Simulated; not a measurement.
A set of 12 reactions (redistribution), with CCSD(T)/CBS values in kJ/mol:

```
                                                                                                                                                 reaction      ΔE
                                                         `[OH][Ga]([F])[Br]` + `[CH3][Al]([OH])[SiH2]O` → `[OH][Ga]([OH])[Br]` + `[CH3][Al]([OH])[SiH2]F`   -30.5
                                                                                              `COB(N)[SiH3]` + `BC[SiH2]S` → `BCB(N)[SiH3]` + `CO[SiH2]S`    19.2
`[F][Ge]([F])([F])[F]` + `[OH][Al-]1([F])[O]C(C(F)(F)F)=CC(C(F)(F)F)=[O+]1` → `[OH][Ge]([F])([F])[F]` + `FC(F)(F)C1=CC(C(F)(F)F)=[O+][Al-]([F])([F])[O]1`   -35.6
                                                                                                  `B[SiH](O)OC` + `CB(O)C=O` → `CO[SiH](O)C=O` + `BB(C)O`    21.0
                                                                                                                  `CNBB(O)S` + `BNC` → `BNBNC` + `CB(O)S`  -155.0
                                                                                    `C[SiH](F)[SiH2]S` + `CC[O][SnH3]` → `CCO[SiH](C)F` + `S[SiH2][SnH3]`  -137.0
                                                                          `CB(C)N[SiH3]` + `C[SiH](C)[NH][AlH2]` → `C[SiH]([SiH3])[NH][AlH2]` + `CNB(C)C`   125.5
                                                                                      `N[Si](N)(N)O` + `Cl[SiH2][SeH]` → `N[Si](N)(N)Cl` + `O[SiH2][SeH]`     3.5
                                                                                     `[F][SnH2][AsH2]` + `O[SiH2]CS` → `[F][SnH2][SH]` + `O[SiH2]C[AsH2]`   -33.8
                                                                                 `[F][SnH2][AsH2]` + `NC([SiH3])S` → `NC([SiH3])[AsH2]` + `[F][SnH2][SH]`   -20.4
                                                                 `[NH2][Ti]([OH])([Cl])[Cl]` + `N[SiH](O)O` → `[NH2][Ti]([NH2])([Cl])[Cl]` + `O[SiH](O)O`     4.6
                                                                                    `OB(Cl)C[SiH3]` + `C=C(F)C[SiH3]` → `C=C([SiH3])C[SiH3]` + `OB(Cl)CF`    71.9
```

Gas-phase electronic energies from the program, PBE0-D4/def2-TZVP geometries. CCSD(T)/CBS is the MP2 limit (def2-TZVPP, def2-QZVPP) plus CCSD(T) − MP2 in def2-TZVPP, frozen cores. This one scheme is used for every species. Functionals use def2-TZVPP. B3LYP here is the variant with VWN-RPA as its local correlation; programs differ in this. Elements past krypton have def2 core potentials. For As, Br, Ga, Ge, Se, Sn, Ti outer-core shells are correlated without core-valence functions, which leaves a few kJ/mol of doubt a bond. Scalar relativity is left out up to krypton. One conformer a species, not always the lowest.

Problem. Give the mean, mean absolute and largest difference (level minus CCSD(T)/CBS, kJ/mol) for: PBE-D4, r2SCAN-D4, PBE0-D4, ωB97M-V, PBE, PBE0, B3LYP, MP2/def2-TZVPP, SCS-MP2/def2-TZVPP, CCSD(T)/def2-TZVPP, MP2/def2-QZVPP, SCS-MP2/def2-QZVPP, HF/CBS(def2), MP2/CBS(def2). (Best estimate.)

Solution. The program gave:
```tsv
level	mean	mean absolute	largest
PBE-D4	2.8	8.3	-25.6
r2SCAN-D4	1.9	4.0	9.9
PBE0-D4	1.7	5.4	-17.1
ωB97M-V	1.2	3.7	-6.0
PBE	3.3	8.8	-26.6
PBE0	2.2	5.8	-17.8
B3LYP	1.8	4.4	-9.2
MP2/def2-TZVPP	-0.5	3.8	8.7
SCS-MP2/def2-TZVPP	-0.1	2.7	-6.6
CCSD(T)/def2-TZVPP	0.1	2.5	-5.4
MP2/def2-QZVPP	-0.5	3.1	10.6
SCS-MP2/def2-QZVPP	-0.2	2.2	8.1
HF/CBS(def2)	-0.5	4.7	11.2
MP2/CBS(def2)	-0.5	2.8	11.3
```

The largest T1 diagnostic in the set is 0.025, for `[NH2][Ti]([NH2])([Cl])[Cl]` (customary mark 0.02).

CCSD(T)/CBS is a level of theory with its own doubt, and the functionals carry their triple-zeta basis error, so these figures describe this set and don't rank the functionals.

Wall times of runs on species here (5 to 18 atoms): PBE-D4/def2-TZVPP single point (46 runs), 0.7 to 5.5 s each on 2 to 11 threads, plus one NVIDIA H100 GPU for 4 of the runs; r2SCAN-D4/def2-TZVPP single point (46 runs), 1.1 to 9.1 s each on 2 to 11 threads, plus one NVIDIA H100 GPU for 4 of the runs; wB97M-V/def2-TZVPP single point (46 runs), 2.5 to 24 s each on 2 to 11 threads, plus one NVIDIA H100 GPU for 4 of the runs; CCSD(T)/def2-QZVPP single point (4 runs), 3.9 to 16 s each on one NVIDIA H100 GPU, with 2 threads; PBE0-D4/def2-TZVP relaxation (46 runs), 4.7 s to 2.7 min each on 2 to 11 threads, plus one NVIDIA H100 GPU for 5 of the runs; PBE0-D4/def2-TZVP vibrational analysis (32 runs), 7 s to 4.8 min each on 2 to 4 threads, plus one NVIDIA H100 GPU for one of the runs. They ran on various AMD EPYC, Arm Neoverse and Intel Xeon processors (where recorded). Some hosts and some GPUs were shared with other jobs. The program was a development build.
